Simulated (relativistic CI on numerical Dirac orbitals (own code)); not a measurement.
**Energy levels of Fm20+**

These numbers are calculated, not measured: Dirac-Coulomb-Breit CI, orbitals from a KLI potential per configuration, model QED (radiative potential, 1s self-energy scaled to tabulated hydrogen-like ionisation energies), unscaled Slater integrals (own radial code, finite nucleus).

Configuration list (outside the closed core [Xe] 4f14): 5d10 6s2, 5d10 6s 5f, 5d10 6s 6p, 5d10 6s 6d, 5d9 6s2 5f, 5d10 5f 6d, 5d10 6s 6f, 5d10 6p 6d, 5d10 5f 5g, 5d10 5f2, 5d9 5f3, 5d10 6p2, 5d9 5f 6p2, 5d10 5f 6p, 5d9 5f2 6p. Double excitations out of closed p, d and f shells are left out; levels of such configurations are missing from the list, as are those of other unlisted configurations, and high levels can miss mixing partners.

```
No.  Configuration  Term  J   E (eV)    %  Next component (%)  Landé g
  1       5d10 6s2    1S  0    0.000   99       1 5d10 6p2 1S         
  2     5d10 6s 5f   3F°  2   14.838   99    1 5d9 5f2 6p 3F°    0.664
  3     5d10 6s 5f   3F°  3   15.399   78              21 1F°    1.064
  4     5d10 6s 5f   3F°  4   18.062   99    1 5d9 5f2 6p 3F°    1.249
  5     5d10 6s 5f   1F°  3   19.281   78              21 3F°    1.016
  6     5d10 6s 6p   3P°  0   28.390  100                             
  7     5d10 6s 6p   3P°  1   30.533   74              25 1P°    1.368
  8       5d10 5f2    3H  4   33.722   84               14 1G    0.833
  9       5d10 5f2    3F  2   35.179   80               18 1D    0.736
 10       5d10 5f2    3H  5   36.661  100                        1.032
 11       5d10 5f2    1G  4   37.489   46               40 3F    1.072
 12       5d10 5f2    3F  3   37.592  100                        1.082
 13       5d10 5f2    3H  6   38.866   83               17 1I    1.137
 14       5d10 5f2    3P  0   39.418   86               13 1S         
 15       5d10 5f2    1D  2   40.005   44               40 3P    1.147
 16       5d10 5f2    3F  4   40.836   59               39 1G    1.140
 17       5d10 5f2    3P  1   41.115  100                        1.499
 18       5d10 5f2    1I  6   41.802   83               17 3H    1.027
 19       5d10 5f2    3P  2   43.532   58               37 1D    1.278
 20       5d10 5f2    1S  0   48.683   85               13 3P         
 21     5d10 5f 6p    3G  3   49.862   72               21 1F    0.828
 22     5d10 5f 6p    3F  2   51.306   49               29 1D    0.870
 23     5d10 5f 6p    3D  3   53.728   50               32 3F    1.189
 24     5d10 5f 6p    3G  4   54.301   43               29 1G    1.089
 25     5d10 6s 6p   3P°  2   62.868   99                        1.500
 26     5d10 6s 6p   1P°  1   66.929   72              26 3P°    1.130
 27       5d10 6p2    3P  0   69.361   70               28 1S         
 28     5d10 5f 6p    3F  3   82.951   43               29 1F    0.976
 29     5d10 5f 6p    3F  2   84.117   47               40 3D    0.908
 30     5d10 5f 6p    3G  4   84.568   57               26 3F    1.092
 31     5d10 5f 6p    3D  1   85.344  100                        0.497
 32     5d10 5f 6p    3D  3   86.929   47               34 1F    1.166
 33     5d10 5f 6p    1G  4   87.263   53               46 3F    1.115
 34     5d10 5f 6p    3G  5   87.289  100                        1.199
 35     5d10 5f 6p    1D  2   89.158   57               39 3D    1.052
 36       5d10 6p2    3P  1  100.501  100                        1.500
 37       5d10 6p2    1D  2  101.045   61               32 3P    1.159
 38     5d10 6s 6d    3D  1  117.197  100                        0.498
 39     5d10 6s 6d    3D  2  118.244   82               16 1D    1.146
 40     5d10 6s 6d    3D  3  123.065  100                        1.333
 41     5d10 6s 6d    1D  2  125.141   67               18 3D    1.102
 42     5d10 5f 6d   3F°  2  132.590   62              30 1D°    0.809
 43     5d10 5f 6d   3H°  4  132.749   72              24 1G°    0.860
 44     5d10 5f 6d   3G°  3  132.765   75              18 1F°    0.816
 45     5d10 5f 6d   3D°  1  134.677   57              26 1P°    0.778
 46     5d10 5f 6d   3G°  4  135.460   39              25 1G°    1.049
 47     5d10 5f 6d   3F°  3  136.098   60              27 3D°    1.138
 48       5d10 6p2    3P  2  136.929   51               38 1D    1.255
 49     5d10 5f 6d   3H°  5  136.931   74              13 3G°    1.050
 50     5d10 5f 6d   3D°  2  137.377   42              40 3P°    1.260
 51     5d10 5f 6d   3G°  4  138.091   57              24 1G°    1.011
 52     5d10 5f 6d   3F°  3  138.538   33              24 1F°    1.053
 53     5d10 5f 6d   3D°  2  138.860   42              29 3F°    1.000
 54       5d10 6p2    1S  0  139.532   71               29 3P         
 55     5d9 6s2 5f   3P°  0  139.604   71   28 5d10 5f 6d 3P°         
 56     5d10 5f 6d   3G°  5  139.785   43              30 1H°    1.095
 57     5d10 5f 6d   3P°  1  140.007   51              27 3D°    1.169
 58     5d10 5f 6d   3F°  4  141.116   69              25 1G°    1.173
 59     5d10 5f 6d   3P°  0  141.391   71   28 5d9 6s2 5f 3P°         
 60     5d9 6s2 5f   3P°  1  142.071   68              15 3D°    1.269
 61     5d10 5f 6d   3H°  6  142.080   97    3 5d9 6s2 5f 3H°    1.166
 62     5d10 5f 6d   3D°  3  142.501   48              44 1F°    1.153
 63     5d10 5f 6d   1H°  5  142.606   54              42 3G°    1.085
 64     5d10 5f 6d   3P°  2  142.652   47              33 1D°    1.258
 65     5d10 5f 6d   1P°  1  144.751   61              27 3P°    1.087
 66     5d9 6s2 5f   3D°  2  144.784   47              33 3P°    1.217
 67     5d9 6s2 5f   3H°  5  144.825   56              36 1H°    1.024
 68     5d9 6s2 5f   3F°  3  146.621   57              26 3D°    1.104
 69     5d9 6s2 5f   3H°  6  146.831   96    3 5d10 5f 6d 3H°    1.165
 70     5d9 6s2 5f   3G°  4  147.105   47              20 1G°    1.032
```

Energies count from the lowest computed level; ° marks odd parity.

The mean weight of the leading LS term, summed over parents, in these 70 levels is 69 %, and that of the leading jj configuration (from the same eigenvectors) 92 %, so jj coupling describes them better and the LS labels are nominal.

At this charge transitions that keep the count of f electrons are usually good to a few per cent. Terms inside the open d or f shell come out 10 to 20 % too wide with unscaled integrals. Levels that differ in their count of f electrons can be misplaced by several ten thousand cm⁻¹, since the correlation energy of f electrons is missing or only estimated; rates across such gaps can be off by orders of magnitude.

LS names give the leading component of a level, which can be under half, so a name can repeat, a term be missing and a line seem to break the LS rules.

Run time: the run behind this needed 1.5 s on one thread of Intel Xeon 6975P-C (Granite Rapids). The host was shared, so the time is rough.
